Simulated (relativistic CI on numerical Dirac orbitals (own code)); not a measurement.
# Slater and spin-orbit integrals, Og LXXXIV

Calculated at this level of theory: Dirac-Coulomb-Breit CI, orbitals from a KLI potential per configuration, model QED (radiative potential, 1s self-energy scaled to tabulated hydrogen-like ionisation energies up to Z = 110 and extrapolated), unscaled Slater integrals (own radial code, finite nucleus).

Slater integrals F^k, G^k are unscaled and averaged over j, outside the closed core [Ar] 3d10; ζ comes from projecting the Hamiltonian with its Breit term on Σ l·s of the shell.

- 4s2 4p5: ζ(4p) = 6.9673e+06 cm⁻¹; <r>(4p) = 0.2102, <r^2>(4p) = 0.0507 (bohr units).
- 4s2 4p4 4d: F^2(4p,4p) = 462650, ζ(4p) = 6.9726e+06, F^2(4p,4d) = 458260, G^1(4p,4d) = 552180, G^3(4p,4d) = 354070, ζ(4d) = 694600 cm⁻¹; <r>(4p) = 0.2101, <r^2>(4p) = 0.05069, <r>(4d) = 0.2135, <r^2>(4d) = 0.05238 (bohr units).
- 4s2 4p4 4f: F^2(4p,4p) = 462510, ζ(4p) = 6.9637e+06, F^2(4p,4f) = 478660, G^2(4p,4f) = 355750, G^4(4p,4f) = 266650, ζ(4f) = 160360 cm⁻¹; <r>(4p) = 0.2102, <r^2>(4p) = 0.05073, <r>(4f) = 0.1937, <r^2>(4f) = 0.04209 (bohr units).

Averages of the first 10 configurations, taken without configuration mixing, which lowers the lowest level and can move excited configurations by several eV; other configurations of the list can lie among them:

| Configuration | Parity | States | Average energy above the lowest level (eV) |
| --- | --- | --- | --- |
| 4s2 4p5 | odd | 6 | 432.8 |
| 4s2 4p4 4d | even | 150 | 1326.5 |
| 4s 4p6 | even | 2 | 1550.8 |
| 4s2 4p4 4f | odd | 210 | 1819.1 |
| 4s 4p5 4d | odd | 120 | 2435.9 |
| 4s 4p5 4f | even | 168 | 2928.4 |
| 4s2 4p3 4d 4f | even | 2800 | 2714.5 |
| 4s 4p4 4d2 | even | 1350 | 3327.3 |
| 4p6 4d | even | 10 | 3566.3 |
| 4s2 4p4 5s | even | 30 | 3019.5 |

The calculation behind this took 2.6 s of wall time on one thread of Intel Xeon Platinum 8488C (Sapphire Rapids). The host was shared with other jobs, which can slow a run.
